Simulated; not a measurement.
Basis sets compared for Hf(vinyl)4 (C₈H₁₂Hf). Charge 0, multiplicity 1. Geometry PBE0-D4/def2-SVP. The program on 4 threads of Arm Neoverse V2 on a shared host; times are rough, and most runs start from earlier orbitals.

Cartesian coordinates in Å:
```
Hf -0.001 0.002 0.001
C -1.791 -1.001 -0.776
C -2.657 -0.802 0.233
H -2.110 -1.615 -1.626
H -2.392 -0.186 1.115
H -3.677 -1.209 0.287
C -0.453 2.147 0.106
C -0.578 2.447 -1.198
H -0.518 2.959 0.839
H -0.526 1.666 -1.983
H -0.743 3.454 -1.608
C 1.720 -0.361 -1.310
C 1.718 -1.703 -1.374
H 2.447 0.191 -1.918
H 1.011 -2.314 -0.778
H 2.392 -2.313 -1.995
C 0.519 -0.774 1.986
C 1.518 0.053 2.336
H 0.173 -1.515 2.717
H 1.914 0.817 1.636
H 2.032 0.058 3.308
```

In the def2 sets Hf takes a core potential; there is no spin–orbit coupling.

Binding counts from free atoms (Hf triplet, C triplet, H doublet) in the same basis, without a counterpoise term.

```json
{"level": "PBE-D4/def2-SVP", "functions": "204", "energy (Eh)": "-359.3364", "HOMO (eV)": "-6.08", "LUMO (eV)": "-1.84", "binding per atom (eV)": "4.50", "wall time": "3.6 s"}
{"level": "PBE0-D4/def2-SVP", "functions": "204", "energy (Eh)": "-359.3413", "HOMO (eV)": "-7.41", "LUMO (eV)": "-0.96", "binding per atom (eV)": "4.43", "wall time": "4.7 s"}
```

Estimate the rows for PBE-D4/def2-TZVP, PBE0-D4/def2-TZVP.


| level | functions | energy (Eh) | HOMO (eV) | LUMO (eV) | binding per atom (eV) | wall time |
| --- | --- | --- | --- | --- | --- | --- |
| PBE-D4/def2-TZVP | 360 | -359.6890 | -6.12 | -1.92 | 4.48 | 6 s |
| PBE0-D4/def2-TZVP | 360 | -359.6898 | -7.41 | -1.02 | 4.40 | 11 s |
